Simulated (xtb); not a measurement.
xtb input (GFN2-xTB):

```bash
xtb mol.xyz --gfn 2 --ohess tight --chrg 0 --uhf 1
```
mol.xyz:
```
6

O      1.14656835    -0.79581772     0.69375609
Si    -0.00032007    -0.15266324    -0.32022828
O     -1.45508327    -0.22208402     0.44061408
F      0.21161590     1.38228585    -0.61118374
H      2.06936373    -0.90760469     0.31527900
H     -1.64108508    -1.09631542     0.94274884
```

Output:

```
           -------------------------------------------------
          |                Calculation Setup                |
           -------------------------------------------------

           -------------------------------------------------
          |                 G F N 2 - x T B                 |
           -------------------------------------------------

        Reference                      10.1021/acs.jctc.8b01176
      * Hamiltonian:
        H0-scaling (s, p, d)           1.850000    2.230000    2.230000
        zeta-weighting                 0.500000
      * Dispersion:
        s8                             2.700000
        a1                             0.520000
        a2                             5.000000
        s9                             5.000000
      * Repulsion:
        kExp                           1.500000    1.000000
        rExp                           1.000000
      * Coulomb:
        alpha                          2.000000
        third order                    shell-resolved
        anisotropic                    true
        a3                             3.000000
        a5                             4.000000
        cn-shift                       1.200000
        cn-exp                         4.000000
        max-rad                        5.000000

          ...................................................
          :                      SETUP                      :
          :.................................................:
          :  # basis functions                  24          :
          :  # atomic orbitals                  23          :
          :  # shells                           11          :
          :  # electrons                        25          :
          :  max. iterations                   250          :
          :  Hamiltonian                  GFN2-xTB          :
          :  restarted?                      false          :
          :  GBSA solvation                  false          :
          :  PC potential                    false          :
          :  electronic temp.          300.0000000     K    :
          :  accuracy                    1.0000000          :
          :  -> integral cutoff          0.2500000E+02      :
          :  -> integral neglect         0.1000000E-07      :
          :  -> SCF convergence          0.1000000E-05 Eh   :
          :  -> wf. convergence          0.1000000E-03 e    :
          :  Broyden damping             0.4000000          :
          :  net charge                          0          :
          :  unpaired electrons                  1          :
          ...................................................

 iter      E             dE          RMSdq      gap      omega  full diag
   1    -15.7316624 -0.157317E+02  0.716E+00    4.68       0.0  T
   2    -15.7385623 -0.689983E-02  0.411E+00    4.75       1.0  T
   3    -15.7388197 -0.257439E-03  0.862E-01    4.80       1.0  T
   4    -15.7410024 -0.218273E-02  0.651E-01    4.80       1.0  T
   5    -15.7413509 -0.348504E-03  0.287E-01    4.80       1.0  T
   6    -15.7414903 -0.139379E-03  0.544E-02    4.81       1.0  T
[...]
      molecular mass/u    :       81.0985932
   center of mass at/Å    :       -0.0090677      -0.1263332      -0.0687397
  moments of inertia/u·Å² :        0.6688647E+02   0.7214048E+02   0.1245687E+03
rotational constants/cm⁻¹ :        0.2520335E+00   0.2336778E+00   0.1353280E+00

 * 4 selected distances

     #   Z          #   Z                                           value/Å
     1   8 O        2  14 Si                                      1.6263069 (max)
     2  14 Si       3   8 O                                       1.6033621
     1   8 O        5   1 H                                       0.9537765 (min)
     3   8 O        6   1 H                                       0.9623971

 * 2 distinct bonds (by element types)

   Z      Z             #   av. dist./Å        max./Å        min./Å
   1 H    8 O           2     0.9580868     0.9623971     0.9537765
   8 O   14 Si          2     1.6148345     1.6263069     1.6033621

           -------------------------------------------------
          |               Frequency Printout                |
           -------------------------------------------------
 projected vibrational frequencies (cm⁻¹)
eigval :       -0.00    -0.00    -0.00     0.00     0.00     0.00
eigval :      161.90   214.73   277.09   298.58   317.86   732.25
eigval :      795.12   817.54   880.96   976.93  3471.04  3667.79
 reduced masses (amu)
   1: 19.73   2: 18.58   3: 21.12   4: 17.85   5: 17.44   6: 15.99   7:  7.57   8:  9.44
   9: 11.62  10: 10.92  11: 20.06  12: 18.42  13:  5.01  14:  7.72  15: 17.82  16: 20.29
  17:  1.85  18:  1.89
 IR intensities (km·mol⁻¹)
   1:  0.10   2:  0.56   3:  0.05   4:  1.24   5:  0.22   6:  0.79   7: 83.14   8: 58.89
Molecule has no symmetry elements
It seems to be the C1 point group
   9: 59.12  10:140.66  11: 54.63  12: 51.16  13:230.23  14:219.35  15:228.63  16:239.51
  17:  9.23  18: 37.00
 Raman intensities (Ä⁴*amu⁻¹)
   1:  0.00   2:  0.00   3:  0.00   4:  0.00   5:  0.00   6:  0.00   7:  0.00   8:  0.00
   9:  0.00  10:  0.00  11:  0.00  12:  0.00  13:  0.00  14:  0.00  15:  0.00  16:  0.00
  17:  0.00  18:  0.00
 output can be read by thermo (or use thermo option).
 writing <g98.out> molden fake output.
 recommended (thermochemical) frequency scaling factor: 1.0
           -------------------------------------------------
          |             Thermodynamic Functions             |
           -------------------------------------------------

c1  symmetry found (for desy threshold:  0.10E+00) used in thermo

          ...................................................
          :                      SETUP                      :
          :.................................................:
          :  # frequencies                          12      :
          :  # imaginary freq.                       0      :
          :  linear?                             false      :
          :  only rotor calc.                    false      :
          :  symmetry                               c1      :
          :  rotational number                       1      :
          :  scaling factor                  1.0000000      :
          :  rotor cutoff                   50.0000000 cm⁻¹ :
          :  imag. cutoff                  -20.0000000 cm⁻¹ :
          :.................................................:

    mode    ω/cm⁻¹     T·S(HO)/kcal·mol⁻¹    T·S(FR)/kcal·mol⁻¹   T·S(vib)
   ------------------------------------------------------------------------
       1    161.90    -0.75358 ( 99.10%)    -0.70813 (  0.90%)    -0.75317
       2    214.73    -0.59722 ( 99.71%)    -0.62455 (  0.29%)    -0.59730
       3    277.09    -0.46259 ( 99.89%)    -0.54908 (  0.11%)    -0.46268
       4    298.58    -0.42482 ( 99.92%)    -0.52697 (  0.08%)    -0.42490
   ------------------------------------------------------------------------

   temp. (K)  partition function   enthalpy   heat capacity  entropy
                                   cal/mol     cal/K/mol   cal/K/mol   J/K/mol
 298.15  VIB   7.12                 1746.189     11.707      9.756
         ROT  0.592E+05              888.752      2.981     24.819
         INT  0.421E+06             2634.942     14.688     34.575
         TR   0.707E+27             1481.254      4.968     39.076
         TOT                        4116.1954    19.6561    73.6511   308.1562

       T/K    H(0)-H(T)+PV         H(T)/Eh          T*S/Eh         G(T)/Eh
   ------------------------------------------------------------------------
    298.15    0.655957E-02    0.352914E-01    0.349940E-01    0.297346E-03
   ------------------------------------------------------------------------

         :::::::::::::::::::::::::::::::::::::::::::::::::::::
         ::                  THERMODYNAMIC                  ::
         :::::::::::::::::::::::::::::::::::::::::::::::::::::
         :: total free energy         -15.695486065436 Eh   ::
         ::.................................................::
         :: total energy              -15.695783411784 Eh   ::
         :: zero point energy           0.028731784347 Eh   ::
         :: G(RRHO) w/o ZPVE           -0.028434437999 Eh   ::
         :: G(RRHO) contrib.            0.000297346348 Eh   ::
         :::::::::::::::::::::::::::::::::::::::::::::::::::::

optimized geometry written to: xtbopt.xyz

           -------------------------------------------------
          | TOTAL ENERGY              -15.695783411784 Eh   |
          | TOTAL ENTHALPY            -15.660492052466 Eh   |
          | TOTAL FREE ENERGY         -15.695486065436 Eh   |
          | GRADIENT NORM               0.000299737446 Eh/α |
          | HOMO-LUMO GAP               4.976388732182 eV   |
           -------------------------------------------------

------------------------------------------------------------------------
Note: The following floating-point exceptions are signalling: IEEE_DENORMAL
normal termination of xtb
------------------------------------------------------------------------
 total:
 SCF:
 ANC optimizer:
 analytical hessian:
```
